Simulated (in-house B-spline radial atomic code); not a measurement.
Inner levels of seaborgium as electrons are removed. A shift is the extra binding of the orbital against the neutral atom ([Rn] 5f14 6d4 7s2). The density at the nucleus is averaged over the nuclear charge. Computed with a B-spline radial code for spherical atoms: Dirac-Hartree-Fock, average of the configuration, finite nuclei.

For ions that NIST doesn't list, the configuration is carried over from the isoelectronic series.

```tsv
ion	configuration	shift of 5p1/2 (eV)	shift of 3d3/2 (eV)	shift of 3s1/2 (eV)	radius of 5p1/2 (bohr)	radius of 3d3/2 (bohr)	radius of 3s1/2 (bohr)	Σ<r²> (bohr²)	change of density at nucleus (bohr⁻³)
Sg22+	[Xe] 4f14 5d10 5f4 6s2	502.73	535.28	535.94	0.51175	0.11231	0.11749	14.25	7741.9
Sg23+	[Xe] 4f14 5d10 5f3 6s2	537.71	574.87	575.65	0.5103	0.11231	0.11748	13.543	8746.8
Sg24+	[Xe] 4f14 5d10 5f2 6s2	573.28	615.38	616.29	0.5088	0.1123	0.11748	12.865	9786.3
Sg25+	[Xe] 4f14 5d10 5f1 6s2	?	?	?	?	?	?	?	?
Sg26+	[Xe] 4f14 5d10 5f1 6s1	639.8	690.2	690.92	0.50651	0.11229	0.11748	11.27	1322.8
Sg27+	[Xe] 4f14 5d10 5f1	670.5	724.05	724.44	0.50574	0.11228	0.11748	10.349	-8571
Sg28+	[Xe] 4f14 5d10	?	?	?	?	?	?	?	?
Sg29+	[Xe] 4f14 5d9	746.65	814.98	815.43	0.5021	0.11226	0.11746	9.2834	-6913.9
Sg30+	[Xe] 4f14 5d8	785.65	863.05	863.45	0.50008	0.11224	0.11745	8.8068	-5849.8
```

Problem. Fill in the row of Sg25+.

Solution. shift of 5p1/2 (eV): 609.44; shift of 3d3/2 (eV): 656.81; shift of 3s1/2 (eV): 657.84; radius of 5p1/2 (bohr): 0.50727; radius of 3d3/2 (bohr): 0.11229; radius of 3s1/2 (bohr): 0.11748; Σ<r²> (bohr²): 12.215; change of density at nucleus (bohr⁻³): 10861.

Problem. Fill in the row of Sg28+.

Solution. shift of 5p1/2 (eV): 708.04; shift of 3d3/2 (eV): 767.59; shift of 3s1/2 (eV): 768.1; radius of 5p1/2 (bohr): 0.50412; radius of 3d3/2 (bohr): 0.11227; radius of 3s1/2 (bohr): 0.11747; Σ<r²> (bohr²): 9.7727; change of density at nucleus (bohr⁻³): -7947.5.

Cost: 10 timed runs behind this took 0.88 to 2.9 s of wall time each (median 1.3 s), on one thread (processor not recorded).
